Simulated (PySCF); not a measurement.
Match the calculated data to a structure.

All candidates are C6H8Si.

| technique | computed result |
| --- | --- |
| Polarisability | 102.9 au [CAM-B3LYP/def2-SVPD] |
| Rotational structure | rotational constants A, B, C: 7.302, 0.661, 0.630 GHz [GFN2-xTB] |
| 1H NMR | chemical shifts (computed TMS as zero) by class: 5.38 (1 H), 5.01 (2 H), 4.23 (3 H), 3.15 (2 H) ppm [GIAO PBE0/pcSseg-1] |
| UV, strongest line | among the 8 lowest singlet transitions: S7 at 7.18 eV (173 nm, f = 0.033) [TDDFT CAM-B3LYP/def2-SVPD] |
| Dipole | 0.99 D [CAM-B3LYP/def2-SVPD] |
| NMR, other nuclei | isotropic shieldings of nuclei other than C and H, by class: 449 (1 Si) ppm [GIAO PBE0/pcSseg-1] |
| UV, first state | lowest singlet excitation: 5.86 eV (212 nm, f = 0.003) [TDDFT CAM-B3LYP/def2-SVPD] |
| 13C NMR | chemical shifts (computed TMS as zero) by class: 221.5 (1 C), 116.6 (1 C), 92.6 (1 C), 80.3 (1 C), 79.7 (1 C), 25.4 (1 C) ppm [GIAO PBE0/pcSseg-1] |
| Triplet | lowest triplet excitation (Tamm–Dancoff): 4.66 eV [TDA CAM-B3LYP/def2-SVPD] |

The electronic properties come from PySCF, for the isolated species, density fitting. Levels stand in brackets. The structure is a single GFN2-xTB conformer in the gas phase; no vibrational or solvent corrections. NMR values are class means; diastereotopic atoms form classes of their own.

Question: Which candidate is it?
A. `C=CC#CC(=C)[SiH3]`
B. `C=C=CCC#C[SiH3]`
C. `C#CC1=C[SiH2]CC1`
D. `C=C1[SiH2][C@H]1C#CC`
E. `C#CC1=C[SiH2][C@@H]1C`

Answer: B. It is `C=C=CCC#C[SiH3]`. Numbering: `[CH2:1]=[C:2]=[CH:3][CH2:4][C:5]#[C:6][SiH3:7]`. Its formula, C6H8Si, gives 4 degrees of unsaturation: 0 rings and 4 π bonds in the structure found. 6 carbons fall into 6 classes; from least to most shielded: central carbon of cumulated double bonds [C2] (221.5 ppm), alkyne carbon [C5] (116.6 ppm), outer carbon of cumulated double bonds [C3] (92.6 ppm), alkyne carbon [C6] (80.3 ppm), outer carbon of cumulated double bonds [C1] (79.7 ppm), propargylic carbon [C4] (25.4 ppm). Hydrogen classes from least to most shielded: 1 H on an outer carbon of cumulated double bonds, C3 (5.38 ppm), 2 H on an outer carbon of cumulated double bonds, C1 (5.01 ppm), 3 H on an SiH3 silicon, Si7 (4.23 ppm), 2 H on a propargylic carbon, C4 (3.15 ppm). The other shieldings belong to: 449 ppm, SiH3 silicon [Si7]. The optimised geometry has point group C1 and is an asymmetric top.

The others, at the same levels:
- `C#CC1=C[SiH2]CC1` fails: its computed 13C shifts are 154.1 (1 C), 142.3 (1 C), 92.2 (1 C), 87.0 (1 C), 41.8 (1 C), 7.2 (1 C) ppm, 1H shifts are 6.68 (1 H), 4.77 (2 H), 3.02 (1 H), 2.76 (2 H), 1.11 (2 H) ppm and rotational constant A is 5.529 GHz (against 7.302 GHz).
- `C=CC#CC(=C)[SiH3]` fails: its computed 13C shifts are 148.1 (1 C), 135.3 (1 C), 131.8 (1 C), 125.3 (1 C), 103.7 (1 C), 100.8 (1 C) ppm, 1H shifts are 6.55 (1 H), 6.32 (1 H), 6.27 (1 H), 6.01 (1 H), 5.83 (1 H), 4.27 (3 H) ppm and lowest singlet excitation is 4.62 eV (268 nm, f = 0.071) (against 5.86 eV).
- `C=C1[SiH2][C@H]1C#CC` fails: its computed 13C shifts are 146.9 (1 C), 135.3 (1 C), 85.9 (1 C), 77.2 (1 C), 7.5 (1 C), 5.2 (1 C) ppm, 1H shifts are 6.93 (1 H), 6.67 (1 H), 3.40 (1 H), 3.26 (1 H), 2.08 (1 H), 1.96 (3 H) ppm and lowest singlet excitation is 5.00 eV (248 nm, f = 0.004) (against 5.86 eV).
- `C#CC1=C[SiH2][C@@H]1C` fails: its computed 13C shifts are 159.2 (1 C), 149.3 (1 C), 93.5 (1 C), 83.9 (1 C), 35.7 (1 C), 19.4 (1 C) ppm, 1H shifts are 6.55 (1 H), 4.87 (1 H), 4.53 (1 H), 3.12 (1 H), 2.40 (1 H), 1.39 (3 H) ppm and lowest singlet excitation is 5.23 eV (237 nm, f = 0.000) (against 5.86 eV).

Each candidate is one conformer, not necessarily the lowest. Dipoles, sizes and rotational constants follow the conformer. The torsions of the flexible species, by atom-mapped SMILES:
- `[CH2:1]=[C:2]=[CH:3][CH2:4][C:5]#[C:6][SiH3:7]`: C2–C3–C4–C5 -121°

The conformers of `C#CC1=C[SiH2]CC1` aren't listed.

Wall time of the runs with 15 atoms in the input: PBE0/pcSseg-1 NMR shielding (5 runs), 37 to 46 s each; TDDFT B3LYP/def2-SVPD, 57 s; TDDFT CAM-B3LYP/def2-SVPD (4 runs), 69 to 90 s each. They ran on one thread of various AMD EPYC, Arm Neoverse and Intel Xeon processors. Each time covers all that its run computed. The hosts were shared, so the times are rough.
